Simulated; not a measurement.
Md VI, 96 electrons, occupied as [Rn] 5f(5/2: 5, 7/2: 5). Calculated with a radial shooting solver on a logarithmic mesh with Libxc functionals: Dirac Kohn-Sham, relativistic LDA (MacDonald-Vosko exchange, VWN5 correlation), spin-unpolarised, spherical densities, finite nucleus; Fermi nuclear charge, rms radius 5.89 fm (estimated from 0.836 A^(1/3) + 0.57 fm).

Normalised radial functions P(r) = r R(r) (large component), r in bohr:

r	6p3/2
0.001186	0.0026
0.001841	0.0056
0.002836	0.0119
0.004404	0.0249
0.006783	0.0489
0.01053	0.0905
0.01622	0.1464
0.02519	0.1908
0.0388	0.1503
0.06024	-0.0460
0.0928	-0.2539
0.1441	-0.0763
0.2219	0.3424
0.3446	0.0256
0.5308	-0.5279
0.8242	0.1714
1.27	0.9613
1.971	0.6545
3.036	0.1392
4.715	0.0062

6p3/2: eigenvalue -79.838 eV, 4 radial nodes at r = 0.0556, 0.155, 0.350, 0.770 bohr, <r> = 1.51 bohr, 90 % of the charge inside 2.14 bohr.

The calculation behind this took 0.15 s (wall time) on one thread (processor not recorded).
